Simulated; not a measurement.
Polarisability of the actinium ion Ac+, [Rn] 7s2, at imaginary frequency. Method: scalar-relativistic Kohn-Sham, LB94 model potential, spin-polarised, spherical densities, finite nucleus; Fermi nuclear charge, rms radius 5.6697 fm; computed with a radial shooting solver on a logarithmic mesh with Libxc functionals. Response by self-consistent Sternheimer equations with the Hartree and adiabatic LDA kernel, the relativistic mass of each level held fixed and spin-orbit coupling left out.

w (hartree),alpha1(iw) (bohr^3),alpha2(iw) (bohr^5)
0.00266,83.06,2772
0.0143,82.60,2419
0.0360,80.15,1565
0.0697,73.19,988.8
0.118,60.36,720.4
0.186,44.28,548.9
0.280,29.88,398.1
0.413,19.55,265.6
0.605,12.75,163.7
0.892,8.138,94.09
1.35,4.893,50.02
2.12,2.683,23.79
3.59,1.288,9.522
6.94,0.4784,2.875
17.5,0.1092,0.4974

Static values: alpha1 = 83.08 bohr^3 (12.31 angstrom^3; uncoupled 142.9), alpha2 = 2788 bohr^5, alpha3 = 28710 bohr^7. C6 = 1111, C8 = 89680, triple-dipole C9 = 64490 atomic units. One-pole (London) frequency 4 C6 / (3 alpha1^2) = 0.215 hartree, against 0.472 for minus the highest occupied eigenvalue.

Timing: the calculation behind this needed 2 s (wall time) on one thread (processor not recorded).
